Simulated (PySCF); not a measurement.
Isomers of H6O2Si3. All species are isolated molecules in the gas phase. One relaxed conformer stands for each flexible species; it need not be the lowest. Strings in code marks are SMILES.

The numbers are results of PBE-D3(BJ)/def2-TZVP // B3LYP-D3(BJ)/def2-TZVP in PySCF, not measurements. Delta-SCF ions had no search for a lower state. Excitations are Tamm–Dancoff values on a coarser integration grid. The basis has no diffuse functions, so Rydberg states are missing or too high.

| species | S1–T1 gap (TDA) (eV) | brightest of the four lowest singlets (TDA) (eV) | S1 oscillator strength | HOMO (eV) | vertical ionisation energy (Delta-SCF) (eV) |
|---|---|---|---|---|---|
| `[SiH](O[SiH2][SiH3])=O` (O–Si–O–Si torsion 0°, Si–O–Si–Si torsion 0°) | 0.33 | 5.29 | 0.000 | -6.90 | – |
| `O=[SiH][Si@@H](O)[SiH3]` (O–Si–Si–Si torsion 119°, Si–Si–O–H torsion -2°) | 0.54 | – | 0.014 | -6.38 | 9.13 |
| `O=[Si](O)[SiH2][SiH3]` (Si–Si–O–H torsion -178°, O–Si–Si–Si torsion -108°) | 0.40 | 5.42 | 0.014 | -6.49 | – |
| `O=[Si]([SiH2]O)[SiH3]` (Si–Si–Si–O torsion 1°, Si–Si–O–H torsion -179°) | 0.50 | – | 0.000 | -5.90 | 8.71 |
